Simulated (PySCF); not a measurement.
PBE0-D3(BJ)/def2-SVP geometry optimisation, IEF-PCM water with PySCF 2.14 and geomeTRIC: [MnCl(CN)5]4-, charge -4, multiplicity 2. Start (model start, shaken):

```
12

Mn    0.0000    0.0045   -0.0041
Cl   -0.0134   -0.0068    2.3651
C     0.0009    0.0201   -2.0774
N    -0.0093    0.0073   -3.2296
C     2.0716   -0.0140   -0.0004
N     3.2454   -0.0202   -0.0069
C    -2.0985   -0.0193   -0.0276
N    -3.2385   -0.0190    0.0041
C     0.0024    2.0672   -0.0377
N    -0.0081    3.2343    0.0017
C    -0.0230   -2.0772   -0.0147
N    -0.0121   -3.2191   -0.0121
```

```csv
step,E − E(start) / kcal mol⁻¹,largest force / Eh bohr⁻¹
0,0.00,0.10006
1,-6.47,0.02218
2,-7.50,0.01825
3,-8.71,0.00933
4,-8.87,0.00440
5,-8.93,0.00176
6,-8.95,0.00065
7,-8.95,0.00088
8,-8.96,0.00080
9,-8.98,0.00303
10,-9.00,0.00307
11,-9.03,0.00183
12,-9.05,0.00111
13,-9.07,0.00060
14,-9.07,0.00039
```

The optimisation met its thresholds. End point:

```
12

Mn   -0.0249   -0.0209   -0.0675
Cl   -0.2600   -0.2500    2.4661
C     0.1578    0.1543   -2.0228
N     0.2712    0.2620   -3.1880
C     1.9570   -0.0679    0.1410
N     3.1260   -0.1038    0.2699
C    -2.0135    0.0222   -0.2146
N    -3.1872    0.0558   -0.2888
C     0.1103    1.9597    0.1419
N     0.1772    3.1274    0.2689
C    -0.1640   -2.0047   -0.2316
N    -0.2326   -3.1762   -0.3140
```

Metal–donor distances, start → end: Cl2 2.369 → 2.555 Å, C3 2.073 → 1.972 Å, C5 2.072 → 1.993 Å, C7 2.099 → 1.994 Å, C9 2.063 → 1.996 Å, C11 2.082 → 1.995 Å.

No frequencies were computed, so the end point may be a saddle point.

The job took 28 min on one thread of Arm Neoverse N1 (shared host), with 189 basis functions and a peak of 1.4 GiB, launched as `OMP_NUM_THREADS=1 python lf_run.py task.json out`.
